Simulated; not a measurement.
Results of a calculation; reference values are marked as such.
Question: The seaborgium ion Sg+, configuration [Rn] 5f14 6d3 7s2. Code: a radial shooting solver on a logarithmic mesh with Libxc functionals. Model: Dirac Kohn-Sham, BLYP, spin-unpolarised, spherical densities, point nucleus; open shells are shared between the two j in proportion to 2j + 1.

Spin-orbit splittings of the eigenvalues, e(l+1/2) - e(l-1/2), with zeta = 2 splitting/(2l+1) and mean radii in bohr:

shell  occ.  splitting (eV)  zeta (eV)  <r> j=l-1/2  <r> j=l+1/2
2p        6            7998       5332      0.03519      0.04757
3p        6            1910       1274       0.1092       0.1313
3d       10           346.8      138.7       0.1122       0.1184
4p        6           532.0      354.6       0.2487       0.2898
4d       10           90.27      36.11       0.2821       0.2934
4f       14           25.90      7.400       0.2738       0.2791
5p        6           145.2      96.77       0.5177       0.6019
5d       10           20.99      8.396       0.6470       0.6742
5f       14           3.700      1.057       0.8529       0.8769
6p        6               ?          ?        1.181        1.440
6d        3           1.587     0.6347        2.082        2.238

Estimate the 6p splitting.

Answer: 25.28 eV (zeta = 16.86 eV).

The run behind this took 0.18 s of wall time on one thread (processor not recorded).
